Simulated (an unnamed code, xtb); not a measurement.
One start, two levels: LiO3, start arrangement: tetrahedron, atoms in the order Li-O-O-O.

```xyz
4

Li     0.3021     0.6404     0.6741
O     -0.1497     0.4700    -0.8521
O     -0.8402    -0.4167     0.2998
O      0.6878    -0.6939    -0.1217
```
Charge 0, spin multiplicity 2.

With GFN2-xTB as run in xtb the first stationary point (minimum) lies 81.7 kcal/mol below the start; the atoms rearrange to a network that is planar, 5 bonds (1 Li with 3 neighbours, 2 O with 2 neighbours, 1 O with 3 neighbours); point group C2v.

Task: What does B3LYP (VWN5)-D3(BJ)/def2-TZVP, unrestricted (unnamed code) give from the same start?

Result: The same connectivity: the first stationary point (minimum) lies 88.0 kcal/mol below the start; the atoms rearrange to a network that is planar, 5 bonds (1 Li with 3 neighbours, 2 O with 2 neighbours, 1 O with 3 neighbours); point group C2v.
Bond lengths (Å): Li1–O2 1.840, Li1–O3 2.216, Li1–O4 1.840, O2–O3 1.352, O3–O4 1.352; angles (°): O2–Li1–O3 37.5, O2–Li1–O4 75.1, O3–Li1–O4 37.5, Li1–O2–O3 86.5, Li1–O3–O2 56.0, Li1–O3–O4 56.0, O2–O3–O4 112.0, Li1–O4–O3 86.5. The multiplicity was held at 2; other spin states were not compared, and one may lie lower.
GFN2-xTB: This xTB method has no spin polarisation; the multiplicity only sets the occupations.
B3LYP (VWN5)-D3(BJ): <S²> = 0.75. Bonds are judged by distance (1.2 times the sum of covalent radii, 1.32 for bridging hydrogen, 1.5 where pieces are held stiffly); by this measure the long Li1–O3 contact across the flat four-ring counts as a bond.
